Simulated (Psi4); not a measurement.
Here is a job for Psi4.
```
memory 2 GB

molecule {
1 2
C    -0.01688515    1.36947427    0.00961642
C     1.19379954    0.67131572    0.00390052
C     1.23406477   -0.71230281    0.09409357
C     0.01688515   -1.36947427   -0.00961642
C    -1.19379954   -0.67131572   -0.00390052
C    -1.23406477    0.71230281   -0.09409357
H    -0.01954353    2.44190082    0.18080582
H     2.12430322    1.20778904   -0.15663252
H     2.16826329   -1.25109082    0.10012212
H     0.01954353   -2.44190082   -0.18080582
H    -2.12430322   -1.20778904    0.15663252
H    -2.16826329    1.25109082   -0.10012212
}

set {
  basis 6-31g*
  reference uks
  scf_type pk
  puream true
  d_convergence 1e-8
  dft_radial_points 99
  dft_spherical_points 590
}

energy('b3lyp')
print_variables()
```

Task: What does this run give for the nuclear repulsion energy, number of basis functions, total energy, <S^2>?

Result: 
The nuclear repulsion energy is 204.1913 Eh and the number of basis functions is 96. The total energy is -231.9106 Eh and the <S^2> is 0.764.

These values belong to the state on which the SCF converged, which isn't shown to be the lowest.
